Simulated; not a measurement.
Reactions of `C=C(F)B(O)F`.

Computed with an electronic-structure code on PBE0-D4/def2-TZVP structures; ΔE is electronic, products minus reactants. CBS: MP2 limit from def2 TZ/QZ plus the TZ coupled-cluster correction, frozen cores. This one scheme is used for every species, atoms too. DFT in def2-TZVPP. B3LYP here is the variant with VWN-RPA as its local correlation; programs differ in this. Open shells (•) are unrestricted, without spin–orbit coupling. Spin–orbit coupling would lower the free atoms: a little for B, C, F, O. Each species was taken in one conformer, which may not be the lowest.

| reaction | CCSD(T)/CBS(def2) (kcal/mol) |
| --- | --- |
| `C=C(F)B(O)F` + `CBF` → `OB(F)F` + `C=C(F)BC` | 0.0 |
| `C=C(F)B(O)F` + `[OH][AlH][SiH2]O` → `O[SiH2]B(O)F` + `C=[C](F)[AlH][OH]` | ? |
| `C=C(F)B(O)F` + `C[SiH2]N` → `CB(O)F` + `C=C(F)[SiH2]N` | 0.2 |
| `C=C(F)B(O)F` + silanol → `OB(F)O[SiH3]` + `C=CF` | -27.3 |
| `C=C(F)B(O)F` + CH₃SH → `CSB(O)F` + `C=CF` | -11.3 |
| `C=C(F)B(O)F` + `N[SiH2]S[SiH](N)Cl` → `C=C(F)BO` + `N[Si@H](F)S[Si@@H](N)Cl` | -3.5 |
| `C=C(F)B(O)F` + dimethylamine → `CN(C)B(O)F` + `C=CF` | -20.8 |
| `C=C(F)B(O)F` + `C[SiH2]O` → `C=C(F)O[SiH2]C` + `OBF` | ? |
| `C=C(F)B(O)F` + H₂O → `OB(O)F` + `C=CF` | -25.7 |
| `C=C(F)B(O)F` → B• + 2 C• + 2 F• + 3 H• + O• | ? |

Fill in the missing values. (Best estimate.)

The calculation gave: `C=C(F)B(O)F` + `[OH][AlH][SiH2]O` → `O[SiH2]B(O)F` + `C=[C](F)[AlH][OH]`: +5.2 kcal/mol; `C=C(F)B(O)F` + `C[SiH2]O` → `C=C(F)O[SiH2]C` + `OBF`: +12.7 kcal/mol; `C=C(F)B(O)F` → B• + 2 C• + 2 F• + 3 H• + O•: +959.3 kcal/mol.

Largest T1 diagnostic: 0.014, for B•.

Wall times of runs on species here (3 to 13 atoms): PBE0-D4/def2-TZVPP single point (25 runs), 0.2 to 15 s each on 2 to 4 threads, plus one NVIDIA H100 GPU for 4 of the runs; PBE0-D4/def2-TZVP vibrational analysis (20 runs), 0.8 s to 4.2 min each on 2 to 4 threads, plus one NVIDIA H100 GPU for one of the runs. They ran on various AMD EPYC, Arm Neoverse and Intel Xeon processors (where recorded). Some hosts and some GPUs were shared with other jobs. The program was a development build.
